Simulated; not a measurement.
Trial structure: Ti(OH)4, ligands placed rigidly round Ti1: seesaw.

```xyz
9

Ti    -0.1329    -0.5233    -0.0111
O     -0.1329    -0.5233     1.7121
H     -0.4724    -0.0592     2.4791
O     -0.1329    -0.5233    -1.7383
H     -0.4379     0.1510    -2.3526
O      1.6085    -0.5233    -0.0111
H      2.1462    -0.3916    -0.7985
O     -1.0030     0.9837    -0.0111
H     -1.4425     1.4093     0.7316
```
Charge 0, spin multiplicity 3.

Calculation: PBE0/def2-TZVP, unrestricted.

After 37 energy evaluations the energy has fallen by 75.1 kcal/mol and the intended bonds are there, in a shape that is four-coordinate with largest angles of 124° and 115°. The end point (C1): minimum.

Final distances Ti1–O2 1.799 Å, Ti1–O4 2.017 Å, Ti1–O6 1.807 Å, Ti1–O8 2.019 Å; angles at Ti1 64, 111, 113, 114, 115, 124°.

At the end point <S²> = 2.01. The multiplicity was held at 3 and other spin states were not computed. Ti(OH)4 is a d0 Ti(IV) compound with a closed-shell singlet, near-tetrahedral ground state, so this is an excited triplet: the two long Ti–O bonds and the 64° angle between them belong to that state. Bonds are judged by distance (1.2 times the sum of covalent radii, 1.32 for bridging hydrogen, 1.5 where pieces are held stiffly; atoms across a flat four-ring of two O, N, S or halogen bridges, and doubly bridged s-block atoms, are not joined).
